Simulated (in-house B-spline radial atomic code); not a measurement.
Ionisation energies with and without relativity, with size and susceptibility from the Dirac run. Dirac energy differences include first-order Breit, QED and recoil terms. NIST's values go from ground level to ground level; the uncertainty of those that are theory runs from under 0.1 % in few-electron ions to several per cent in heavy many-electron ones. Computed with a B-spline radial code for spherical atoms: non-relativistic Hartree-Fock and Dirac-Hartree-Fock, averages of the configuration (point nuclei without relativity, finite nuclei with it).

For ions that NIST doesn't list, the configuration is carried over from the isoelectronic series.

Some pairs differ by more than the removed electron.

```tsv
ion	configuration	configuration after	ionisation non-relativistic (eV)	ionisation Dirac Breit and QED (eV)	tabulated value (eV)	tabulated kind	radius at density 0.001 (bohr)	diamagnetic susceptibility (10⁻⁶ cm³/mol)
O+	[He] 2s2 2p3	[He] 2s2 2p2	32.24	32.23	35.12112	measured	2.834	-5.9281
Sc+	[Ar] 3d1 4s1	[Ar] 3d1	12.02	12.08	12.79977	measured	4.299	-24.122
Nb+	[Kr] 4d4	[Kr] 4d3	12.69	12.46	14.32	semi-empirical	4.041	-31.154
Ag+	[Kr] 4d10	[Kr] 4d9	20.31	19.90	21.4844	measured	3.509	-27.24
Os+	[Xe] 4f14 5d6 6s1	[Xe] 4f14 5d6	13.29	15.16	17	semi-empirical	4.186	-42.023
Hg+	[Xe] 4f14 5d10 6s1	[Xe] 4f14 5d10	14.45	17.09	18.75688	measured	3.91	-39.802
Bi+	[Xe] 4f14 5d10 6s2 6p2	[Xe] 4f14 5d10 6s2 6p1	14.60	14.82	16.703	measured	4.376	-48.272
U+	[Rn] 5f3 7s2	[Rn] 5f4	-	12.58	11.6	measured	5.086	-68.635
Fl+	[Rn] 5f14 6d10 7s2 7p1	[Rn] 5f14 6d10 7s2	12.16	12.98	-	-	4.28	-59.21
```

Timing: 35 timed runs behind this took 0.03 to 3 s of wall time each (median 0.84 s), on one thread (processor not recorded).
